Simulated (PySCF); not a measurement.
Br4Sn (SMILES [Br][Sn]([Br])([Br])[Br]), singlet, at a GFN2-xTB geometry (such geometries of metal compounds can be far from the true shape) (all electrons, no relativity).

Here is a job for PySCF.
```python
from pyscf import gto, scf, dft

mol = gto.M(
    atom='''
Br   -0.911861    2.255196   -0.770926
Sn   -0.000000    0.000000    0.000000
Br   -1.756461   -1.808170   -0.396347
Br    0.557732    0.113383    2.487530
Br    2.110590   -0.560409   -1.320257
''',
    basis='sto-3g',
    charge=0,
    spin=0,
    verbose=4,
)

mf = dft.RKS(mol)
mf.xc = 'lda,vwn'
mf.kernel()
mf.analyze()
```

Task: Predict the nuclear repulsion energy from PySCF with SVWN5/STO-3G.

Result: 2384.9886 Eh

Task: Give the number of basis functions at the level SVWN5/STO-3G.

Result: 99

Task: Predict the total energy from SVWN5/STO-3G.

Result: -16128.796024 Ha

Task: Predict the HOMO energy from SVWN5/STO-3G.

Result: -4.41 eV

Task: Give the dipole moment at the level SVWN5/STO-3G.

Result: 0.00 D
